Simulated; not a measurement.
Ionisation ladder of lawrencium, from Lr XXVI to Lr XXXVIII. Each ion is in the ground configuration listed by NIST, and IE = E(next ion) - E(this ion). Calculated with a radial shooting solver on a logarithmic mesh with Libxc functionals: Dirac Kohn-Sham, BLYP, spin-unpolarised, spherical densities, finite nucleus; open shells fill j = l - 1/2 first; Fermi nuclear charge, rms radius 5.95 fm (estimated from 0.836 A^(1/3) + 0.57 fm).

species              configuration  IE, Delta-SCF (eV)  -e(HOMO) (eV)   HOMO  IE, NIST (eV)    kind  error (eV)
Lr XXVI             [Xe] 4f14 5d10              745.71         728.36  5d5/2            745  theory        +0.7
Lr XXVII             [Xe] 4f14 5d9              780.67         763.13  5d5/2            779  theory        +1.7
Lr XXVIII            [Xe] 4f14 5d8              816.01         798.28  5d5/2            814  theory        +2.0
Lr XXIX              [Xe] 4f14 5d7              851.72         833.80  5d5/2            852  theory        -0.3
Lr XXX               [Xe] 4f14 5d6              887.79         869.70  5d5/2            888  theory        -0.2
Lr XXXI              [Xe] 4f14 5d5              924.22         905.95  5d5/2            922  theory        +2.2
Lr XXXII             [Xe] 4f14 5d4              985.57         966.66  5d3/2            985  theory        +0.6
Lr XXXIII            [Xe] 4f14 5d3              1023.6         1004.5  5d3/2           1020  theory        +3.6
Lr XXXIV             [Xe] 4f14 5d2              1062.0         1042.8  5d3/2           1061  theory        +1.0
Lr XXXV              [Xe] 4f14 5d1              1100.7         1081.3  5d3/2           1098  theory        +2.7
Lr XXXVI                 [Xe] 4f14              1277.5         1257.4  5p3/2           1280  theory        -2.5
Lr XXXVII   [Kr] 4d10 4f14 5s2 5p5              1317.9         1297.6  5p3/2           1320  theory        -2.1
Lr XXXVIII  [Kr] 4d10 4f14 5s2 5p4              1358.4         1338.1  5p3/2           1360  theory        -1.6

Reference values: NIST Atomic Spectra Database (exp. = measured, semi-emp. = semi-empirical, theory = theoretical value adopted there). The ionisation energy per charge of the ion left behind rises most, in proportion, at Lr XXXVI ([Xe] 4f14), from 31.449 to 35.487 eV. Spin polarisation and multiplet splitting are left out, so open shells lie too high by an amount that depends on their filling.

Beside tabulated values, note that spin-unpolarised runs miss the spin-polarisation part of the exchange energy of open shells.

Run times: 14 timed runs behind this took 0.14 to 3.9 s of wall time each (median 0.15 s), on one thread (processor not recorded).
